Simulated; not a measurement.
Reaction (redistribution): `[Cl][Sn][Cl]` + `CC[SiH2][SnH3]` → `C[CH2][Sn][Cl]` + `Cl[SiH2][SnH3]`

Calculated with an electronic-structure code (gas phase, PBE0-D4/def2-TZVP geometries, no zero-point term in ΔE). CBS: MP2 limit from def2 TZ/QZ plus the TZ coupled-cluster correction, frozen cores. DFT in def2-TZVPP. def2 core potentials past Kr. For Sn outer-core shells are correlated without core-valence functions, which leaves a few kJ/mol of doubt a bond. Each species was taken in one conformer, which may not be the lowest.

Problem. Is it downhill or uphill in electronic energy at CCSD(T)/CBS, and by how much? (An estimate is asked.)

Solution. The program gave: Uphill: ΔE = +71.6 kJ/mol.

Problem. What do these levels give: ωB97X-V, ωB97M-V, B2PLYP, r2SCAN, MP2/def2-TZVPP, CCSD/def2-TZVPP, CCSD(T)/def2-TZVPP, HF/def2-QZVPP, SCS-MP2/def2-QZVPP, HF/CBS(def2), MP2/CBS(def2), CCSD/CBS(def2)? (An estimate is asked.)

Solution. The program gave: ωB97X-V 74.1, ωB97M-V 73.6, B2PLYP 75.0, r2SCAN 78.9, MP2/def2-TZVPP 67.8, CCSD/def2-TZVPP 67.2, CCSD(T)/def2-TZVPP 67.6, HF/def2-QZVPP 73.8, SCS-MP2/def2-QZVPP 70.1, HF/CBS(def2) 73.9, MP2/CBS(def2) 71.8, CCSD/CBS(def2) 71.3 kJ/mol.

Largest T1 diagnostic among the species: 0.014.

In def2-TZVPP, CCSD(T) changes the Hartree–Fock value by −5.3 kJ/mol (the triples alone add +0.3 kJ/mol) and MP2 changes it by −5.1 kJ/mol.

Wall times of runs on species here (3 to 14 atoms): PBE0-D4/def2-TZVPP single point (4 runs), 1.5 to 3.8 s each on 2 to 4 threads, plus one NVIDIA H100 GPU for one of the runs; PBE0-D4/def2-TZVP vibrational analysis (3 runs), 18 s to 2.3 min each on 2 to 4 threads. They ran on AMD EPYC 7R13 or Arm Neoverse V1 (where recorded). Some hosts and some GPUs were shared with other jobs. The program was a development build.
